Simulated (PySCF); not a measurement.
Input for PySCF:
```python
from pyscf import gto, scf, dft

mol = gto.Mole()
mol.atom = '''
    As    0.00400000   -0.00260000    0.65880000
    H    -0.72090000   -0.97200000   -0.22550000
    H    -0.48990000    1.11570000   -0.20830000
    H     1.20680000   -0.14110000   -0.22500000
'''
mol.basis = '6-31g'
mol.spin = 2
mol.verbose = 4
mol.build()

mf = dft.UKS(mol)
mf.xc = 'wb97x'
mf.kernel()
```

Problem. Give the total energy at the level WB97X/6-31G run with PySCF.

Solution. -2237.0673 Eh

Problem. Predict the <S^2> from WB97X/6-31G.

Solution. 2.003

Problem. Give the nuclear repulsion energy at the level WB97X/6-31G.

Solution. 35.7046 Eh

Problem. Predict the Mulliken (on the basis functions themselves) charges in atom order from WB97X/6-31G.

Solution. As1 0.19, H2 -0.14, H3 -0.02, H4 -0.03

Problem. Give the HOMO energy at the level WB97X/6-31G.

Solution. -3.68 eV

Problem. Estimate the dipole moment that WB97X/6-31G returns for this input.

Solution. 0.21 D

These values belong to triplet arsine, an excited state: the ground state of AsH3 is a closed-shell singlet. The triplet on which the SCF converged isn't shown to be the lowest one.
